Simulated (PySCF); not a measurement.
Someone meant to run WB97X/def2-SVP run with PySCF on I2Sn, charge -1, doublet, geometry from GFN2-xTB (such geometries of metal compounds can be far from the true shape) (a state made from the parent by changing its charge; the spin is typed, not shown lowest) (core potentials on I, Sn).

PySCF was given this input:
```python
from pyscf import gto, scf, dft

mol = gto.Mole()
mol.atom = '''
    Sn    0.034956    0.016413    1.211152
    I     1.128029   -1.930600   -0.578273
    I    -1.161007    1.915116   -0.564324
'''
mol.basis = 'def2-svp'
mol.ecp = {'I': 'def2-svp', 'Sn': 'def2-svp'}
mol.charge = -1
mol.spin = 1
mol.verbose = 3
mol.build()

mf = dft.UKS(mol)
mf.xc = 'wb97x'
mf.omega = 0.5669
mf.kernel()
```

What the program printed (banner, timings and long lists left out):

```
converged SCF energy = -810.119563526406  <S^2> = 0.7556411  2S+1 = 2.0056332
```

Q: Diagnose this run.

A: Omega was given in inverse ångström, but PySCF reads inverse bohr. The run ends without an error, but with the wrong result: -810.11956 Eh against -810.00489 Eh for the correct input (-72.0 kcal/mol). The printed line gives no clear sign: <S^2> is 0.756 against 0.753 for the correct input, both normal for a doublet. Mend: drop the line or give bohr^-1.
```diff
 mf.xc = 'wb97x'
-mf.omega = 0.5669
 mf.kernel()
```
